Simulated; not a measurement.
**Correcting a cheap level on O-containing radicals**

The atomisation energy (no zero-point term) in kJ/mol of 7 O-containing radicals: x at wB97X-V/def2-TZVPP, y at CCSD(T)/CBS estimate. Shapes, held fixed at every level: PBE0-D4/def2-TZVP. Flexible molecules stand in one conformer, not always the lowest. Programs: an electronic-structure code.

| molecule | x (kJ/mol) | y (kJ/mol) |
| --- | --- | --- |
| C2H5OS (SMILES [CH2]S(C)=O) | 3131 | 3123 |
| C3H5O (SMILES C=CC[O]) | 3543 | 3525 |
| C2H6AlO (SMILES C[O][Al][CH3]) | 3611 | 3610 |
| C2H7OSi (SMILES CC[SiH]O) | 4031 | 4028 |
| C3H5O2 (SMILES [CH2]OC(C)=O) | 4114 | 4094 |
| C2H6BO2 (SMILES CO[B]OC) | 4346 | ? |
| C3H8BO (SMILES [BH]OC(C)C) | 5049 | 5034 |

**Question.** Fit y = c + s·x to the known rows and predict y for C2H6BO2.

**Answer.** 
1. Means of the 6 rows: x = 3913.17, y = 3902.3.
2. Σ(Δx)² = 2184449, Σ(Δx·Δy) = 2176264, so the slope is 2176264/2184449 = 0.99625.
3. Intercept: 3902.3 − (0.99625) × 3913.17 = 3.8. The largest residual of the fit is 8.7.
4. C2H6BO2: 3.8 + 0.99625 × 4346 = 4334 kJ/mol.

CCSD(T)/CBS estimate gives 4336 kJ/mol, so the prediction is off by -2 kJ/mol, within the largest residual. Uncorrected, wB97X-V/def2-TZVPP misses C2H6BO2 by +10 kJ/mol, and the other rows by 11 on average. The line removes about 80 % of this miss. Left out in turn, the other rows are missed by 7 kJ/mol on average. Open shells run unrestricted. The CBS estimate extrapolates MP2 from def2-TZVPP and def2-QZVPP and adds CCSD(T) − MP2 in the triple-zeta set, cores frozen.

Cost: 21 timed runs behind this (inputs of 9 to 13 atoms) took 3 s to 20 min of wall time each (median 18 s), on 2 to 4 threads of various AMD EPYC and Arm Neoverse processors (where recorded), plus one NVIDIA H100 GPU for 2 of the runs. Some hosts and some GPUs were shared, so the times are rough. The program was a development build.
